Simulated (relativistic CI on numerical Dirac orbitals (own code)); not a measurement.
## Electric-dipole transitions in Es20+

These numbers are calculated, not measured: Dirac-Coulomb-Breit CI, KLI orbitals optimised for each configuration, a model potential for QED, unscaled Slater integrals (own radial code, finite nucleus).

CI space (outside the closed core [Xe] 4f14): 5d10 6s, 5d10 5f, 5d10 6p, 5d10 6d, 5d9 6s 5f, 5d10 6f, 5d9 6s2, 5d10 6g, 5d10 5g, 5d10 7s, 5d9 6s 5g. Double excitations out of closed p, d and f shells are left out; levels of such configurations are missing from the list, as are those of other unlisted configurations, and high levels can miss mixing partners.

```
λ vac (Å)                    Lower                   Upper   A (s⁻¹)  E lower (eV)  E upper (eV)
   66.284       5d10 6s 2S_1/2 [1]  5d9 6s 5f 2P°_3/2 [53]  7.77e+12         0.000       187.049
   66.296       5d10 6s 2S_1/2 [1]  5d9 6s 5f 2P°_1/2 [52]  7.72e+12         0.000       187.016
   89.366   5d9 6s 5f 4P°_3/2 [10]   5d9 6s 5g 4D_5/2 [58]  3.65e+11       136.867       275.604
   89.543   5d9 6s 5f 2P°_1/2 [11]   5d9 6s 5g 2D_3/2 [62]  4.99e+11       138.509       276.972
   89.899   5d9 6s 5f 2D°_3/2 [15]   5d9 6s 5g 4G_5/2 [69]  3.96e+11       140.892       278.806
   90.054   5d9 6s 5f 4H°_7/2 [35]   5d9 6s 5g 4I_9/2 [81]  7.92e+11       154.531       292.209
   90.060   5d9 6s 5f 4P°_3/2 [10]   5d9 6s 5g 4D_3/2 [57]  4.29e+11       136.867       274.534
   90.270   5d9 6s 5f 4D°_5/2 [12]   5d9 6s 5g 4D_7/2 [61]  3.45e+11       139.528       276.876
   90.322   5d9 6s 5f 4G°_9/2 [20]  5d9 6s 5g 2H_11/2 [71]  3.06e+11       142.393       279.662
   90.355   5d9 6s 5f 2H°_9/2 [14]  5d9 6s 5g 2I_11/2 [63]  7.61e+11       140.330       277.549
   90.425   5d9 6s 5f 2H°_9/2 [36]  5d9 6s 5g 4I_11/2 [83]  5.91e+11       155.610       292.722
   90.509   5d9 6s 5f 4F°_7/2 [17]   5d9 6s 5g 4G_9/2 [66]  4.35e+11       141.403       278.389
   90.572   5d9 6s 5f 2D°_5/2 [24]   5d9 6s 5g 2G_7/2 [74]  5.00e+11       143.464       280.354
   90.638  5d9 6s 5f 4H°_11/2 [13]  5d9 6s 5g 4I_13/2 [60]  6.64e+11       139.909       276.700
   90.654   5d9 6s 5f 2G°_7/2 [21]   5d9 6s 5g 2H_9/2 [72]  5.07e+11       142.903       279.669
   90.709   5d9 6s 5f 4G°_5/2 [41]   5d9 6s 5g 4H_7/2 [90]  5.90e+11       158.895       295.579
   90.841   5d9 6s 5f 4F°_5/2 [18]   5d9 6s 5g 4G_7/2 [67]  3.61e+11       142.092       278.577
   90.975   5d9 6s 5f 4G°_9/2 [20]  5d9 6s 5g 4G_11/2 [68]  2.89e+11       142.393       278.676
   91.114   5d9 6s 5f 4D°_5/2 [12]   5d9 6s 5g 4D_5/2 [58]  3.49e+11       139.528       275.604
   91.345      5d10 5f 2F°_5/2 [2]     5d10 5g 2G_7/2 [34]  7.77e+11        17.410       153.141
   91.725   5d9 6s 5f 2D°_3/2 [22]   5d9 6s 5g 2F_5/2 [64]  4.83e+11       143.077       278.247
   91.774   5d9 6s 5f 4F°_9/2 [25]  5d9 6s 5g 2H_11/2 [71]  3.70e+11       144.565       279.662
   91.777   5d9 6s 5f 4G°_7/2 [43]   5d9 6s 5g 4G_9/2 [88]  4.24e+11       159.356       294.450
   91.958  5d9 6s 5f 2H°_11/2 [23]  5d9 6s 5g 2I_13/2 [65]  6.55e+11       143.429       278.256
   92.046  5d9 6s 5f 4H°_13/2 [16]  5d9 6s 5g 4I_15/2 [59]  7.93e+11       141.179       275.876
   92.069   5d9 6s 5f 2H°_9/2 [44]  5d9 6s 5g 2I_11/2 [87]  5.81e+11       159.554       294.218
   92.234   5d9 6s 5f 2F°_7/2 [28]   5d9 6s 5g 2G_9/2 [77]  4.23e+11       146.758       281.182
   92.288   5d9 6s 5f 2F°_5/2 [47]   5d9 6s 5g 2G_7/2 [92]  5.79e+11       161.829       296.174
   92.291   5d9 6s 5f 2F°_7/2 [27]   5d9 6s 5g 2G_9/2 [73]  6.05e+11       145.865       280.206
   92.333  5d9 6s 5f 2H°_11/2 [42]  5d9 6s 5g 2I_13/2 [84]  7.85e+11       159.030       293.310
   92.377   5d9 6s 5f 2G°_9/2 [46]  5d9 6s 5g 2H_11/2 [89]  7.10e+11       161.236       295.451
   92.448   5d9 6s 5f 4F°_9/2 [25]  5d9 6s 5g 4G_11/2 [68]  3.15e+11       144.565       278.676
   92.507   5d9 6s 5f 2G°_9/2 [29]  5d9 6s 5g 2H_11/2 [76]  6.23e+11       147.150       281.177
   92.539  5d9 6s 5f 4G°_11/2 [26]  5d9 6s 5g 4H_13/2 [70]  6.88e+11       145.406       279.386
   92.834   5d9 6s 5f 2F°_5/2 [30]   5d9 6s 5g 2G_7/2 [75]  5.84e+11       147.316       280.871
   93.395      5d10 5f 2F°_7/2 [3]     5d10 5g 2G_9/2 [33]  7.70e+11        20.364       153.116
   125.39      5d10 5f 2F°_7/2 [3]      5d10 6d 2D_5/2 [7]  1.08e+11        20.364       119.243
   128.56      5d10 5f 2F°_5/2 [2]      5d10 6d 2D_3/2 [6]  1.14e+11        17.410       113.848
   151.69      5d10 6p 2P°_1/2 [4]      5d10 6d 2D_3/2 [6]  2.19e+11        32.112       113.848
   193.39       5d10 6d 2D_3/2 [6]    5d10 6f 2F°_5/2 [50]  1.84e+11       113.848       177.958
   193.97       5d10 6s 2S_1/2 [1]     5d10 6p 2P°_3/2 [5]  7.45e+10         0.000        63.920
   206.38       5d10 6d 2D_5/2 [7]    5d10 6f 2F°_7/2 [51]  1.69e+11       119.243       179.319
   216.58     5d10 6f 2F°_5/2 [50]     5d10 6g 2G_7/2 [54]  1.71e+11       177.958       235.205
   221.34     5d10 6f 2F°_7/2 [51]     5d10 6g 2G_9/2 [55]  1.71e+11       179.319       235.334
   224.11      5d10 6p 2P°_3/2 [5]      5d10 6d 2D_5/2 [7]  1.03e+11        63.920       119.243
```

Terms are leading LS components. Brackets give the number of a level in order of energy, since labels repeat. The list gives strong lines, with weight on those to low levels, without lines whose two gauges differ by over a factor of 2.5. Levels whose partners in the same complex of configurations lie outside the list can be far off, and so can their lines. Rates are taken at the computed energies, electric ones in the length gauge.

At this charge transitions that keep the count of f electrons are usually good to a few per cent. Levels that differ in their count of f electrons can be misplaced by several ten thousand cm⁻¹, since the correlation energy of f electrons is missing or only estimated; rates across such gaps can be off by orders of magnitude.

LS names give the leading component of a level, which can be under half, so a name can repeat, a term be missing and a line seem to break the LS rules.

Time and hardware: the run behind this took 0.88 s (wall time) on one thread of Arm Neoverse V2. The host was shared with other jobs, which can slow a run.
